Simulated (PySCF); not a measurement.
PySCF input:

```python
from pyscf import gto, scf, dft

mol = gto.M(
    atom='''
    C    -0.63163360    0.23047242    0.02745480
    N     0.56164908   -0.20493625   -0.02441283
    H    -1.46106849   -0.46734349   -0.01134229
    H    -0.81208885    1.29678017    0.11014810
    H     1.36386217    0.42161568    0.00949276
    H     0.76755320   -1.19933311   -0.10213757
    ''',
    basis='def2-tzvpd',
    charge=1,
    spin=0,
    verbose=4,
)

mf = scf.RHF(mol).density_fit(auxbasis='def2-universal-jkfit')
mf.conv_tol = 1e-9
mf.max_cycle = 100
mf.max_memory = 1500
mf.kernel()
if not mf.converged:
    mf = mf.newton()
    mf.kernel(mf.make_rdm1())
mf.analyze()
```

Problem. Which total energy does the run end on?

Solution. -94.42446 Eh (HF/def2-TZVPD).

It need not be the lowest isomer of its formula.
